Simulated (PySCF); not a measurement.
These compounds are isomers of formula C$_{6}$H$_{8}$N$_{2}$OSi.

A. SMILES C#C[SiH2]n1cncc1OC
B. SMILES c1n([Si@H](C#C)OC)ccn1
C. `InChI=1S/C6H8N2OSi/c1-3-6-4-8(5-7-6)10-9-2/h1,4-5H,10H2,2H3`
D. `InChI=1S/C6H8N2OSi/c1-3-5-6(9-10)4-7-8(5)2/h1,4H,2,10H3`

Spectrum 1. $^{13}$C{$^{1}$H} NMR (computed): δ 142.2 (CH), 133.3 (C), 127.3 (CH), 85.8 (CH), 80.9 (C), 52.7 (CH3).

Spectrum 2. $^{13}$C{$^{1}$H} NMR (computed): δ 154.2 (C), 125.6 (CH), 116.3 (C), 98.9 (CH), 74.2 (C), 39.5 (CH3).

Spectrum 3. $^{13}$C{$^{1}$H} NMR (computed): δ 142.9 (CH), 138.2 (CH), 123.8 (CH), 105.7 (CH), 82.9 (C), 52.4 (CH3).

Spectrum 4. $^{13}$C{$^{1}$H} NMR (computed): δ 157.4 (C), 134.6 (CH), 108.5 (CH), 107.7 (CH), 81.5 (C), 56.3 (CH3).

Level of theory: geometry from PBE0-D3(BJ)/def2-SVP, shieldings: GIAO PBE0/pcSseg-1, in PySCF 2.14.0 with density-fitted response routines (isolated molecule, one conformer, non-relativistic, averaged over atoms made equivalent by symmetry, fast rotation or ring inversion).

Referencing at the same level of theory: TMS for $^{13}$C. Shifts are as computed. Against solution values, carbons near 30 ppm lie about +2 ppm off and those near 130 ppm about +5 ppm. Of 1309 compounds with measured shifts, 239 miss one by over three times the rms of a fit or turn the order of signals round; such compounds aren't used in these exercises.

Task: Match each spectrum to its structure.

Result: 1–C, 2–D, 3–B, 4–A.

- Spectrum 1 (C): 6 $^{13}$C signals; δC 85.8 is a terminal alkyne carbon; δC 80.9 is an alkyne carbon.
- Spectrum 2 (D): 6 $^{13}$C signals; δC 154.2 is an aromatic carbon bearing oxygen; δC 98.9 is a terminal alkyne carbon.
- Spectrum 3 (B): 6 $^{13}$C signals; δC 82.9 is an alkyne carbon; δC 52.4 is a methyl carbon bonded to O.
- Spectrum 4 (A): 6 $^{13}$C signals; δC 157.4 is an aromatic carbon bearing oxygen; δC 107.7 is an aromatic CH next to a ring nitrogen.

Timing: 4 timed runs behind this (PBE0/pcSseg-1 NMR shielding; inputs of 18 atoms) took 69 to 88 s of wall time each, on one thread of Intel Xeon at 2.7 GHz. The hosts were shared, so the times are rough.
